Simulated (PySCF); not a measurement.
Some computed properties have been withheld. Give your best values.

[RuCp(CO)2(C(OH)H)]+, C8H7O3Ru (charge +1 and singlet state).
Geometry (PBE0-D3(BJ)/def2-SVP, Å), atoms numbered from 1 in this order:
```xyz
19
C8H7O3Ru angstrom
Ru     0.0440    0.2163   -0.3510
C     -0.9029    0.5150    1.6656
C      0.2346    1.3926    1.5941
C      1.3880    0.5918    1.4445
C      0.9861   -0.7884    1.4249
C     -0.4281   -0.8235    1.5892
H     -1.9380    0.8213    1.8150
H      0.2123    2.4804    1.6525
H      2.4119    0.9574    1.3603
H      1.6539   -1.6470    1.3681
H     -1.0445   -1.7206    1.6492
C      1.4613    0.3811   -1.5986
O      2.3283    0.4692   -2.3258
C     -0.9721    1.4967   -1.3105
O     -1.5869    2.2767   -1.8599
C     -0.7066   -1.2199   -1.4031
O     -0.9202   -1.2011   -2.6772
H     -0.9883   -2.1775   -0.9245
H     -1.2957   -2.0271   -3.0282
```

| property | level | value |
| --- | --- | --- |
| point group | PBE0-D3(BJ)/def2-SVP | C1 |
| rotational constants A, B, C | PBE0-D3(BJ)/def2-SVP | 1.105, 0.744, 0.698 GHz |
| HOMO energy | CAM-B3LYP/def2-SVPD | ? |
| LUMO energy | CAM-B3LYP/def2-SVPD | ? |
| lowest singlet excitation | TDDFT CAM-B3LYP/def2-SVPD | 4.30 eV (288 nm, f = 0.000) |
| strongest line among the 10 lowest singlet transitions | TDDFT CAM-B3LYP/def2-SVPD | ? |
| lowest triplet excitation (Tamm–Dancoff) | TDA CAM-B3LYP/def2-SVPD | 3.73 eV |
| static isotropic polarisability | CAM-B3LYP/def2-SVPD | 122.4 au |
| 13C chemical shifts (computed TMS as zero) by class | GIAO PBE0/pcSseg-1 (def2-TZVP on Ru) | 327.8 (C16), 215.7 (C12/C14), 97.9 (C2/C3/C4/C5/C6) ppm |
| 1H chemical shifts (computed TMS as zero) by class | GIAO PBE0/pcSseg-1 (def2-TZVP on Ru) | 12.69 (H18), 10.34 (H19), 5.76 (H7/H8/H9/H10/H11) ppm |

Gas-phase values; electronic properties from PySCF, density fitting. Isolated species at its PBE0-D3(BJ)/def2-SVP geometry, gas phase. Atoms past krypton carry effective core potentials; spin–orbit coupling is left out. Atoms bound to Ru lack the heavy atom's spin–orbit term in their shielding, so their NMR values are less reliable. NMR classes are plain means over equivalent atoms (diastereotopic ones count apart unless rotation or inversion swaps them), as if these changed places fast; in this geometry the members of some classes differ.

Task: Give the LUMO energy.

Result: -5.14 eV.

Task: Give the strongest line among the 10 lowest singlet transitions.

Result: S4 at 4.93 eV (251 nm, f = 0.079).

Task: Give the HOMO energy.

Result: -12.91 eV.

The largest Löwdin shares of the HOMO are 0.26 on Ru1, 0.15 on C3, 0.10 on C4 and 0.09 on C6. The principal polarisabilities are 110.8, 112.1 and 144.1 au; their mean is the isotropic value. The largest Löwdin shares of the LUMO are 0.46 on C16, 0.19 on O17, 0.13 on Ru1 and 0.07 on H18. In wavenumbers S1 is 34700 cm⁻¹ (1 eV = 8065.54 cm⁻¹). With B = h/(8π²I), that is 505.379 GHz u Å² over I, the principal moments of inertia are 457.5, 679.7 and 724.6 u Å² (most abundant isotopes).

Wall times with 19 atoms in the input: PBE0/pcSseg-1 Ru:def2-TZVP NMR shielding, 95 s; TDDFT CAM-B3LYP/def2-SVPD, 3.5 min; PBE0-D3(BJ)/def2-SVP geometry optimisation, 5.7 min. They ran on one thread of Intel Xeon Platinum 8488C. This isn't a like-for-like benchmark. The hosts were shared with other jobs.
